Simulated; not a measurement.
The berkelium ion Bk52+, configuration [Kr] 4d9 (the NIST ground configuration).

All-electron calculation, scalar-relativistic Kohn-Sham, LB94 model potential, spin-polarised, spherical densities, finite nucleus; open shells are filled with parallel spins first (spin-orbit coupling, left out, can overturn this in heavy ions); Fermi nuclear charge, rms radius 5.82 fm (estimated from 0.836 A^(1/3) + 0.57 fm). Program: a radial shooting solver on a logarithmic mesh with Libxc functionals.

Energy parts (hartree):
kinetic: 36676.9725
electron-nucleus: -72637.9062
Hartree: 6234.0960
(The LB94 potential has no energy functional, so no total or exchange-correlation energy is given.)

Orbitals (lengths in bohr, moments of r in powers of bohr; r(90%) holds 90 % of the orbital's charge):
| orbital | occ. | eigenvalue (hartree) | <r> | <r^2> | r(90%) |
|---|---|---|---|---|---|
| 1s down | 1 | -4964.624 | 0.01258 | 0.0002241 | 0.0234 |
| 1s up | 1 | -4964.622 | 0.01258 | 0.0002241 | 0.0234 |
| 2s up | 1 | -1026.900 | 0.05276 | 0.003321 | 0.0826 |
| 2s down | 1 | -1026.884 | 0.05276 | 0.003321 | 0.0826 |
| 2p up | 3 | -854.8534 | 0.04991 | 0.003057 | 0.0818 |
| 2p down | 3 | -854.8402 | 0.04990 | 0.003057 | 0.0817 |
| 3s up | 1 | -334.6152 | 0.1354 | 0.02098 | 0.199 |
| 3s down | 1 | -334.5960 | 0.1354 | 0.02099 | 0.199 |
| 3p up | 3 | -287.1684 | 0.1403 | 0.02281 | 0.209 |
| 3p down | 3 | -287.1525 | 0.1403 | 0.02282 | 0.209 |
| 3d up | 5 | -249.8545 | 0.1277 | 0.01897 | 0.197 |
| 3d down | 5 | -249.8200 | 0.1277 | 0.01898 | 0.197 |
| 4s up | 1 | -148.6842 | 0.2768 | 0.08629 | 0.393 |
| 4s down | 1 | -148.6091 | 0.2768 | 0.08626 | 0.393 |
| 4p up | 3 | -131.8443 | 0.2939 | 0.09784 | 0.420 |
| 4p down | 3 | -131.7633 | 0.2939 | 0.09782 | 0.420 |
| 4d up | 5 | -117.1814 | 0.2938 | 0.09879 | 0.428 |
| 4d down | 4 | -117.1054 | 0.2938 | 0.09876 | 0.428 |
| 5s up | 0 | -83.91653 | 0.4811 | 0.2586 | 0.668 |
| 5s down | 0 | -83.86906 | 0.4812 | 0.2588 | 0.668 |
| 5p up | 0 | -76.44080 | 0.5099 | 0.2917 | 0.711 |
| 5p down | 0 | -76.39674 | 0.5100 | 0.2919 | 0.711 |

The highest occupied level is 4d down at -3186.6 eV. The density falls to 0.001 e/bohr^3 at r = 0.84 bohr. Summed over all electrons, <r^2> = 2.043 bohr^2, which gives a Langevin (diamagnetic) susceptibility term of -1.62 x 10^-6 cm^3/mol. Spin moment in Bohr magnetons: 1.

Run time: the run behind this needed 0.26 s (wall time) on one thread (processor not recorded).
